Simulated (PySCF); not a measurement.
## RuCp(CO)2Br: computed shieldings and shifts

RuCp(CO)2Br, C7H5BrO2Ru.

Bonds: Ru1-C2, Ru1-C3, Ru1-C4, Ru1-C5, Ru1-C6, Ru1-C12, Ru1-C14, Ru1-Br16, C2-C3, C2-C6, C3-C4, C4-C5, C5-C6, C12-O13, C14-O15. C2 carries H7; C3 carries H8; C4 carries H9; C5 carries H10; C6 carries H11.

GIAO calculations in PySCF 2.14 on the PBE0-D3(BJ)/def2-SVP structure: isolated species, scalar relativity only through the core potential, equivalent atoms averaged; basis pcSseg-1 (def2-TZVP on Ru).

Problem. Give the isotropic shieldings (ppm) with B3LYP, PBE0.

Solution. 
| atoms | environment | B3LYP | PBE0 |
| --- | --- | --- | --- |
| Br16 | bromine bonded to Ru | 3614 | 3670 |
| O13/O15 | oxygen bonded to C | -83.4 | -82.0 |
| C12/C14 | carbon bonded to O, Ru | -43.8 | -38.7 |
| C2/C3/C4/C5/C6 | carbon bonded to 2 C, Ru, H | 86.6 | 92.7 |
| H7/H8/H9/H10/H11 | hydrogen on a carbon bonded to 2 C, Ru | 26.40 | 26.21 |
| HOMO–LUMO gap (eV) | – | 4.25 | 4.70 |

Problem. And the chemical shifts, against references computed in the same way?

Solution. 
```tsv
atoms	nucleus, reference	B3LYP	PBE0
Br16	79Br, HBr	-1070	-1085
O13/O15	17O, H2O	417.4	416.6
C12/C14	13C, TMS	223.1	223.1
C2/C3/C4/C5/C6	13C, TMS	92.7	91.7
H7/H8/H9/H10/H11	1H, TMS	4.98	5.05
```

Problem. Which part of the shielding of Br16 depends on the functional?

Solution. Diamagnetic: B3LYP 3121, PBE0 3120 ppm; paramagnetic: B3LYP 493, PBE0 550 ppm. The diamagnetic part, set mainly by inner electrons, hardly moves; the paramagnetic part goes with low-lying magnetically allowed excitations and carries the spread.

Ru is described by an effective core potential, so it has no shielding of its own here; spin–orbit effects on the atoms bonded to it, which can be large, are absent, and the values of these neighbours are rough. Relativistic effects, spin–orbit coupling among them, are left out; they matter for Br and for the light atoms bonded to it. The averaged C atoms aren't alike in the static structure (σ from 60 to 95 ppm); the average presumes fast exchange among these sites. Unscaled 17O shifts of doubly bonded oxygen tend to come out too high, by tens of ppm or more. Experimental scales use liquid or dissolved standards, which lie at an offset from isolated H2O (liquid H2O: subtract about 36 ppm).

Wall times with 16 atoms in the input: B3LYP/pcSseg-1 Ru:def2-TZVP NMR shielding, 2.2 min; PBE0/pcSseg-1 Ru:def2-TZVP NMR shielding, 2.9 min. They ran on one thread of AMD EPYC. This isn't a like-for-like benchmark. The hosts were shared, so the times are rough.
